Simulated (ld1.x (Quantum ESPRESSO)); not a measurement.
**PBE TM dataset for Zr, fully relativistic all-electron reference.**

ld1.x (Quantum ESPRESSO) 7.5 was run on this input:

```
&input
   title='Zr', zed=40., rel=2, dft='PBE', iswitch=3,
   config='[Kr] 4d2 5s2 5p0', rel_dist='average',
   nld=5, rlderiv=2.05, eminld=-6.0, emaxld=5.0, deld=0.02
 /
 &inputp
   pseudotype=2, tm=.true., lloc=-2, rcloc=1.40,
   nlcc=.false.,
   file_pseudopw='Zr.UPF', file_wfcaegen='ae.wfc', file_wfcncgen='nc.wfc', file_beta='beta', file_chi='chi'
 /
3
4S  1  0   2.00   0.00  1.10  1.10  0.0
4P  2  1   6.00   0.00  1.35  1.35  0.0
4D  3  2   2.00   0.00  1.90  1.90  0.0
 &test
   configts(1)='4s2 4p6 4d2 5s2 5p0'
 /
```

Command:

```bash
ld1.x < Zr.in > Zr.out
```

Output (shortened: banner, matrices, multipoles, cross overlaps and the repeated all-electron block are left out):

```
Program LD1 v.7.5
     --------------------------- All-electron run ----------------------------

     Zr
     dirac relativistic calculation

     atomic number is 40.00
     dft =PBE   lsd =0 sic =0 latt =0  beta=0.20 tr2=1.0E-14
     Exchange-correlation= PBE
                           (   1   4   3   4   0   0   0)
     mesh =1225 r(mesh) = 100.59681 a.u. xmin = -7.00 dx = 0.01250
     1 Ry =  13.60569312 eV, c = 137.03599908

     n l j   nl                  e(Ry)          e(Ha)          e(eV)
     Spin orbit split results
     1 0 0.5 1S 1( 2.00)     -1309.5445      -654.7722    -17817.2603
     2 0 0.5 2S 1( 2.00)      -181.4168       -90.7084     -2468.3015
     2 1 0.5 2P 1( 2.00)      -166.0642       -83.0321     -2259.4189
     2 1 1.5 2P 1( 4.00)      -159.7538       -79.8769     -2173.5610
     3 0 0.5 3S 1( 2.00)       -29.7335       -14.8667      -404.5446
     3 1 0.5 3P 1( 2.00)       -24.0189       -12.0094      -326.7931
     3 1 1.5 3P 1( 4.00)       -23.0143       -11.5071      -313.1251
     4 0 0.5 4S 1( 2.00)        -4.0042        -2.0021       -54.4800
     4 1 0.5 4P 1( 2.00)        -2.4738        -1.2369       -33.6581
     4 1 1.5 4P 1( 4.00)        -2.3435        -1.1717       -31.8846
     3 2 1.5 3D 1( 4.00)       -12.9424        -6.4712      -176.0901
     3 2 2.5 3D 1( 6.00)       -12.7589        -6.3794      -173.5934
     4 2 1.5 4D 1( 0.80)        -0.2703        -0.1351        -3.6770
     4 2 2.5 4D 1( 1.20)        -0.2608        -0.1304        -3.5481
     5 0 0.5 5S 1( 2.00)        -0.3262        -0.1631        -4.4387
     5 1 0.5 5P 1( 0.00)        -0.1129        -0.0565        -1.5361
     5 1 1.5 5P 1( 0.00)        -0.1057        -0.0529        -1.4385
     Averaged results
     1 0     1S 1( 2.00)     -1309.5445      -654.7722    -17817.2603
     2 0     2S 1( 2.00)      -181.4168       -90.7084     -2468.3015
     2 1     2P 1( 6.00)      -161.8573       -80.9286     -2202.1803
     3 0     3S 1( 2.00)       -29.7335       -14.8667      -404.5446
     3 1     3P 1( 6.00)       -23.3491       -11.6746      -317.6811
     4 0     4S 1( 2.00)        -4.0042        -2.0021       -54.4800
     4 1     4P 1( 6.00)        -2.3869        -1.1935       -32.4757
     3 2     3D 1(10.00)       -12.8323        -6.4161      -174.5920
     4 2     4D 1( 2.00)        -0.2646        -0.1323        -3.5997
     5 0     5S 1( 2.00)        -0.3262        -0.1631        -4.4387
     5 1     5P 1( 0.00)        -0.1081        -0.0541        -1.4711

     final scf error:  5.6E-15 reached in  24 iterations

     Etot =   -7197.917214 Ry,   -3598.958607 Ha,  -97932.652734 eV

     Ekin =    7438.555488 Ry,    3719.277744 Ha,  101206.703250 eV
     Encl =  -17370.853172 Ry,   -8685.426586 Ha, -236342.497545 eV
     Eh   =    2962.544383 Ry,    1481.272191 Ha,   40307.469732 eV
     Exc  =    -228.163912 Ry,    -114.081956 Ha,   -3104.328171 eV

     normalization and overlap integrals

     s(1S/1S) =  1.000000  <r> =   0.0371  <r2> =    0.0019  r(max) =   0.0241
     s(2S/2S) =  1.000000  <r> =   0.1623  <r2> =    0.0311  r(max) =   0.1368
     s(2P/2P) =  1.000000  <r> =   0.1387  <r2> =    0.0236  r(max) =   0.1066
     s(2P/2P) =  1.000000  <r> =   0.1430  <r2> =    0.0250  r(max) =   0.1107
     s(3S/3S) =  1.000000  <r> =   0.4583  <r2> =    0.2409  r(max) =   0.4060
     s(3P/3P) =  1.000000  <r> =   0.4549  <r2> =    0.2415  r(max) =   0.3960
     s(3P/3P) =  1.000000  <r> =   0.4654  <r2> =    0.2525  r(max) =   0.4060
     s(4S/4S) =  1.000000  <r> =   1.2130  <r2> =    1.6693  r(max) =   1.0764
     s(4P/4P) =  1.000000  <r> =   1.3479  <r2> =    2.0865  r(max) =   1.1602
     s(4P/4P) =  1.000000  <r> =   1.3791  <r2> =    2.1847  r(max) =   1.1896
     s(3D/3D) =  1.000000  <r> =   0.4505  <r2> =    0.2456  r(max) =   0.3451
     s(3D/3D) =  1.000000  <r> =   0.4540  <r2> =    0.2493  r(max) =   0.3495
     s(4D/4D) =  1.000000  <r> =   2.2806  <r2> =    6.5257  r(max) =   1.5859
     s(4D/4D) =  1.000000  <r> =   2.3098  <r2> =    6.7016  r(max) =   1.6058
     s(5S/5S) =  1.000000  <r> =   3.7285  <r2> =   15.8869  r(max) =   3.1538
     s(5P/5P) =  1.000000  <r> =   5.0761  <r2> =   30.0065  r(max) =   4.0496
     s(5P/5P) =  1.000000  <r> =   5.2073  <r2> =   31.5798  r(max) =   4.1521

     ------------------------ End of All-electron run ------------------------

     --------------------- Generating NC pseudopotential ---------------------

      Generating local potential from pseudized AE potential:
      Matching radius rcloc =   1.4000
      Enforcing V''(0)=0 (lloc=-2)

      Local pseudo, rcloc= 1.400 Estimated cut-off energy=    15.79 Ry

     Fully relativistic calculation: |psi|^2

     Wfc 4S LC norm =  0.99976504 SC norm =  0.00023414 missing  0.00000083

     Wfc 4P LC norm =  0.99980773 SC norm =  0.00019177 missing  0.00000050

     Wfc 4P LC norm =  0.99981507 SC norm =  0.00018241 missing  0.00000252

     Wfc 4D LC norm =  0.99992193 SC norm =  0.00007771 missing  0.00000036

     Wfc 4D LC norm =  0.99992359 SC norm =  0.00006672 missing  0.00000969

      Wfc   4S  rcut= 1.090  Using Troullier-Martins method

      Wfc   4P  rcut= 1.365  Using Troullier-Martins method

      Wfc   4P  rcut= 1.365  Using Troullier-Martins method

      Wfc   4D  rcut= 1.889  Using Troullier-Martins method

      Wfc   4D  rcut= 1.889  Using Troullier-Martins method

     ------------------- End of pseudopotential generation -------------------

     Computing logarithmic derivative in   2.04908
     Computing logarithmic derivative in   2.04908
     Computing the partial wave expansion
     R is outside the sphere for l=    0 j= 0.50
     R is outside the sphere for l=    1 j= 0.50
     R is outside the sphere for l=    1 j= 1.50
     R is outside the sphere for l=    2 j= 1.50
     R is outside the sphere for l=    2 j= 2.50

     ---------------------- Testing the pseudopotential ----------------------

     Zr
     dirac relativistic calculation

     atomic number is 40.00   valence charge is 12.00
     dft =PBE   lsd =0 sic =0 latt =0  beta=0.20 tr2=1.0E-14
     mesh =1225 r(mesh) = 100.59681 xmin = -7.00 dx = 0.01250

     n l  j  nl             e AE (Ry)       e PS (Ry)    De AE-PS (Ry)
     1 0 0.5 4S   1( 2.00)       -4.00421       -4.00427        0.00006
     2 1 0.5 4P   1( 2.00)       -2.47383       -2.47382       -0.00001
     2 1 1.5 4P   1( 4.00)       -2.34347       -2.34352        0.00004
     3 2 1.5 4D   1( 0.80)       -0.27026       -0.27025       -0.00001
     3 2 2.5 4D   1( 1.20)       -0.26078       -0.26079        0.00001
     2 0 0.5 5S   1( 2.00)       -0.32624       -0.32766        0.00142
     3 1 0.5 5P   1( 0.00)       -0.11290       -0.11335        0.00045
     3 1 1.5 5P   1( 0.00)       -0.10573       -0.10626        0.00053

     eps = 7.6E-15  iter = 27

     Etot =   -7197.917214 Ry,   -3598.958607 Ha,  -97932.652734 eV
     Etotps =   -93.631509 Ry,     -46.815755 Ha,   -1273.921579 eV

     Ekin =      28.522637 Ry,      14.261318 Ha,     388.070243 eV
     Encl =    -189.820672 Ry,     -94.910336 Ha,   -2582.641810 eV
     Ehrt =      73.481159 Ry,      36.740579 Ha,     999.762099 eV
     Ecxc =     -11.330528 Ry,      -5.665264 Ha,    -154.159686 eV
     Epseu=       5.515895 Ry,       2.757948 Ha,      75.047575 eV

     ---------------------- End of pseudopotential test ----------------------
```

Generation and configuration tests took about 3.2 s on one core of a shared server CPU.

Transferability test of the new file with ld1.x, input:

```
&input
   title='Zr', zed=40., rel=2, dft='PBE', iswitch=2,
   config='[Kr] 4d2 5s2 5p0', rel_dist='average'
 /
 &test
   file_pseudo='Zr.UPF', nconf=8,
   configts(1)='4s2 4p6 4d2 5s2 5p0',
   configts(2)='4s2 4p6 4d2 5s1 5p0',
   configts(3)='4s2 4p6 4d2 5s0 5p0',
   configts(4)='4s2 4p6 4d1 5s0 5p0',
   configts(5)='4s1 4p6 4d2 5s2 5p0',
   configts(6)='4s2 4p6 4d2 5s1 5p1',
   configts(7)='4s2 4p6 4d3 5s1 5p0',
   configts(8)='4s2 4p6 4d1 5s2 5p0'
 /
```

```bash
ld1.x < Zr.test.in > Zr.test.out
```

Pseudopotential blocks of its output, shortened (energy terms left out):

```
     ---------------------- Testing the pseudopotential ----------------------

     n l  j  nl             e AE (Ry)       e PS (Ry)    De AE-PS (Ry)
     1 0 0.5 4S   1( 2.00)       -4.00421       -4.00427        0.00006
     2 1 0.5 4P   1( 2.00)       -2.47383       -2.47382       -0.00001
     2 1 1.5 4P   1( 4.00)       -2.34347       -2.34352        0.00004
     3 2 1.5 4D   1( 0.80)       -0.27026       -0.27025       -0.00001
     3 2 2.5 4D   1( 1.20)       -0.26078       -0.26079        0.00001
     2 0 0.5 5S   1( 2.00)       -0.32624       -0.32766        0.00142
     3 1 0.5 5P   1( 0.00)       -0.11290       -0.11335        0.00045
     3 1 1.5 5P   1( 0.00)       -0.10573       -0.10626        0.00053

     eps = 8.0E-15  iter = 27

     Etot =   -7197.917214 Ry,   -3598.958607 Ha,  -97932.652734 eV
     Etotps =   -93.631509 Ry,     -46.815755 Ha,   -1273.921579 eV

     ---------------------- End of pseudopotential test ----------------------

          ---------------------- Testing the pseudopotential ----------------------

     n l  j  nl             e AE (Ry)       e PS (Ry)    De AE-PS (Ry)
     1 0 0.5 4S   1( 2.00)       -4.49471       -4.49609        0.00138
     2 1 0.5 4P   1( 2.00)       -2.96467       -2.96584        0.00117
     2 1 1.5 4P   1( 4.00)       -2.83435       -2.83553        0.00118
     3 2 1.5 4D   1( 0.80)       -0.73989       -0.74069        0.00080
     3 2 2.5 4D   1( 1.20)       -0.72951       -0.73032        0.00081
     2 0 0.5 5S   1( 1.00)       -0.73080       -0.73319        0.00239
     3 1 0.5 5P   1( 0.00)       -0.46813       -0.46933        0.00121
     3 1 1.5 5P   1( 0.00)       -0.45647       -0.45783        0.00136

     eps = 4.6E-15  iter = 22

     Etot =   -7197.392637 Ry,   -3598.696318 Ha,  -97925.515499 eV
     Etotps =   -93.105055 Ry,     -46.552528 Ha,   -1266.758812 eV
     dEtot_ae =       0.524577 Ry
     dEtot_ps =       0.526454 Ry,   Delta E=      -0.001877 Ry

     ---------------------- End of pseudopotential test ----------------------

          ---------------------- Testing the pseudopotential ----------------------

     n l  j  nl             e AE (Ry)       e PS (Ry)    De AE-PS (Ry)
     1 0 0.5 4S   1( 2.00)       -5.06851       -5.07168        0.00317
     2 1 0.5 4P   1( 2.00)       -3.53661       -3.53936        0.00275
     2 1 1.5 4P   1( 4.00)       -3.40581       -3.40851        0.00271
     3 2 1.5 4D   1( 0.80)       -1.27825       -1.28016        0.00191
     3 2 2.5 4D   1( 1.20)       -1.26684       -1.26874        0.00191
     2 0 0.5 5S   1( 0.00)       -1.17863       -1.18241        0.00378
     3 1 0.5 5P   1( 0.00)       -0.86860       -0.87097        0.00238
     3 1 1.5 5P   1( 0.00)       -0.85227       -0.85492        0.00265

     eps = 7.3E-15  iter = 12

     Etot =   -7196.441559 Ry,   -3598.220779 Ha,  -97912.575424 eV
     Etotps =   -92.150931 Ry,     -46.075465 Ha,   -1253.777285 eV
     dEtot_ae =       1.475655 Ry
     dEtot_ps =       1.480578 Ry,   Delta E=      -0.004923 Ry

     ---------------------- End of pseudopotential test ----------------------

          ---------------------- Testing the pseudopotential ----------------------

     n l  j  nl             e AE (Ry)       e PS (Ry)    De AE-PS (Ry)
     1 0 0.5 4S   1( 2.00)       -5.99162       -5.99383        0.00221
     2 1 0.5 4P   1( 2.00)       -4.43993       -4.44216        0.00223
     2 1 1.5 4P   1( 4.00)       -4.30457       -4.30686        0.00229
     3 2 1.5 4D   1( 0.40)       -2.08080       -2.08273        0.00193
     3 2 2.5 4D   1( 0.60)       -2.06705       -2.06899        0.00195
     2 0 0.5 5S   1( 0.00)       -1.78532       -1.79051        0.00519  !
     3 1 0.5 5P   1( 0.00)       -1.40981       -1.41348        0.00367
     3 1 1.5 5P   1( 0.00)       -1.38662       -1.39090        0.00428

     eps = 9.5E-15  iter =  9

     Etot =   -7194.778759 Ry,   -3597.389379 Ha,  -97889.951881 eV
     Etotps =   -90.486153 Ry,     -45.243076 Ha,   -1231.126828 eV
     dEtot_ae =       3.138455 Ry
     dEtot_ps =       3.145356 Ry,   Delta E=      -0.006901 Ry

     ---------------------- End of pseudopotential test ----------------------

          ---------------------- Testing the pseudopotential ----------------------

     n l  j  nl             e AE (Ry)       e PS (Ry)    De AE-PS (Ry)
     1 0 0.5 4S   1( 1.00)       -4.92147       -4.92001       -0.00147
     2 1 0.5 4P   1( 2.00)       -3.35728       -3.35596       -0.00132
     2 1 1.5 4P   1( 4.00)       -3.21903       -3.21774       -0.00128
     3 2 1.5 4D   1( 0.80)       -0.99892       -0.99734       -0.00158
     3 2 2.5 4D   1( 1.20)       -0.98573       -0.98419       -0.00155
     2 0 0.5 5S   1( 2.00)       -0.83817       -0.84085        0.00269
     3 1 0.5 5P   1( 0.00)       -0.53976       -0.54107        0.00130
     3 1 1.5 5P   1( 0.00)       -0.52519       -0.52683        0.00164

     eps = 2.2E-15  iter = 13

     Etot =   -7193.469439 Ry,   -3596.734720 Ha,  -97872.137680 eV
     Etotps =   -89.184306 Ry,     -44.592153 Ha,   -1213.414299 eV
     dEtot_ae =       4.447774 Ry
     dEtot_ps =       4.447203 Ry,   Delta E=       0.000571 Ry

     ---------------------- End of pseudopotential test ----------------------

          ---------------------- Testing the pseudopotential ----------------------

     n l  j  nl             e AE (Ry)       e PS (Ry)    De AE-PS (Ry)
     1 0 0.5 4S   1( 2.00)       -4.09517       -4.09556        0.00038
     2 1 0.5 4P   1( 2.00)       -2.56448       -2.56470        0.00022
     2 1 1.5 4P   1( 4.00)       -2.43403       -2.43428        0.00025
     3 2 1.5 4D   1( 0.80)       -0.34786       -0.34791        0.00005
     3 2 2.5 4D   1( 1.20)       -0.33795       -0.33802        0.00007
     2 0 0.5 5S   1( 1.00)       -0.37891       -0.38049        0.00158
     3 1 0.5 5P   1( 0.33)       -0.15569       -0.15621        0.00053
     3 1 1.5 5P   1( 0.67)       -0.14773       -0.14835        0.00062

     eps = 4.6E-15  iter = 22

     Etot =   -7197.693840 Ry,   -3598.846920 Ha,  -97929.613574 eV
     Etotps =   -93.407183 Ry,     -46.703591 Ha,   -1270.869467 eV
     dEtot_ae =       0.223374 Ry
     dEtot_ps =       0.224326 Ry,   Delta E=      -0.000952 Ry

     ---------------------- End of pseudopotential test ----------------------

          ---------------------- Testing the pseudopotential ----------------------

     n l  j  nl             e AE (Ry)       e PS (Ry)    De AE-PS (Ry)
     1 0 0.5 4S   1( 2.00)       -3.85111       -3.85268        0.00157
     2 1 0.5 4P   1( 2.00)       -2.32922       -2.33036        0.00114
     2 1 1.5 4P   1( 4.00)       -2.20080       -2.20190        0.00110
     3 2 1.5 4D   1( 1.20)       -0.17651       -0.17699        0.00048
     3 2 2.5 4D   1( 1.80)       -0.16833       -0.16881        0.00048
     2 0 0.5 5S   1( 1.00)       -0.28238       -0.28390        0.00152
     3 1 0.5 5P   1( 0.00)       -0.09028       -0.09079        0.00051
     3 1 1.5 5P   1( 0.00)       -0.08457       -0.08512        0.00055

     eps = 4.3E-15  iter = 24

     Etot =   -7197.829356 Ry,   -3598.914678 Ha,  -97931.457375 eV
     Etotps =   -93.542441 Ry,     -46.771220 Ha,   -1272.709740 eV
     dEtot_ae =       0.087857 Ry
     dEtot_ps =       0.089068 Ry,   Delta E=      -0.001211 Ry

     ---------------------- End of pseudopotential test ----------------------

          ---------------------- Testing the pseudopotential ----------------------

     n l  j  nl             e AE (Ry)       e PS (Ry)    De AE-PS (Ry)
     1 0 0.5 4S   1( 2.00)       -4.72449       -4.72327       -0.00122
     2 1 0.5 4P   1( 2.00)       -3.18129       -3.18044       -0.00084
     2 1 1.5 4P   1( 4.00)       -3.04797       -3.04728       -0.00069
     3 2 1.5 4D   1( 0.40)       -0.89544       -0.89524       -0.00019
     3 2 2.5 4D   1( 0.60)       -0.88372       -0.88356       -0.00016
     2 0 0.5 5S   1( 2.00)       -0.81179       -0.81395        0.00216
     3 1 0.5 5P   1( 0.00)       -0.52642       -0.52746        0.00103
     3 1 1.5 5P   1( 0.00)       -0.51280       -0.51409        0.00128

     eps = 8.6E-15  iter = 17

     Etot =   -7197.354047 Ry,   -3598.677024 Ha,  -97924.990467 eV
     Etotps =   -93.068387 Ry,     -46.534193 Ha,   -1266.259907 eV
     dEtot_ae =       0.563166 Ry
     dEtot_ps =       0.563122 Ry,   Delta E=       0.000044 Ry

     ---------------------- End of pseudopotential test ----------------------
```
